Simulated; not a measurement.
Sc II, 20 electrons, occupied as [Ne] 3s2 3p5.5 3d1 4s1 4p0.5 (fractional occupations, a model configuration). All-electron calculation, non-relativistic Kohn-Sham, Wu-Cohen GGA, spin-polarised, spherical densities, point nucleus; open shells are filled with parallel spins first. Program: a radial shooting solver on a logarithmic mesh with Libxc functionals.

Local quantities along the radius. ELF = 1/(1 + alpha^2) is the electron localisation function; alpha = (tau - tau_W)/tau_unif compares the Pauli kinetic energy density with that of the uniform gas (summed over spins).

```
   r/bohr * ELF (the largest magnitude, 1, reaches the edge; | marks zero)
 0.006518 |                                                      *
 0.007527 |                                                      *
 0.008693 |                                                      *
  0.01004 |                                                      *
  0.01159 |                                                      *
  0.01339 |                                                      *
  0.01546 |                                                      *
  0.01786 |                                                      *
  0.02063 |                                                      *
  0.02382 |                                                      *
  0.02751 |                                                      *
  0.03177 |                                                      *
   0.0364 |                                                      *
  0.04204 |                                                     *
  0.04855 |                                                    *
  0.05607 |                                                   *
  0.06475 |                                              *
  0.07478 |                                      *
  0.08636 |                           *
  0.09974 |                  *
   0.1152 |             *
    0.133 |               *
   0.1536 |                     *
   0.1774 |                              *
   0.2049 |                                      *
   0.2348 |                                           *
   0.2711 |                                              *
   0.3131 |                                             *
   0.3616 |                                          *
   0.4176 |                              *
   0.4823 |             *
    0.557 |      *
   0.6433 |        *
   0.7429 |                       *
   0.8579 |                                       *
   0.9908 |                                             *
    1.144 |                                             *
    1.322 |                                         *
    1.514 |                                 *
    1.749 |                   *
    2.019 |         *
    2.332 |         *
    2.693 |                 *
    3.111 |                               *
    3.592 |                                      *
    4.149 |                                      *
    4.791 |                               *
    5.533 |                  *
     6.39 |      *
     7.38 | *
    8.455 *
    9.765 *
```

On this mesh the ELF has minima near r = 0.12, 0.56, 2.3 bohr, which separate the shells, and maxima near 0.27 (0.85), 1.1 (0.84), 3.6 (0.71).

Timing: the run behind this took 0.22 s (wall time) on one thread (processor not recorded).
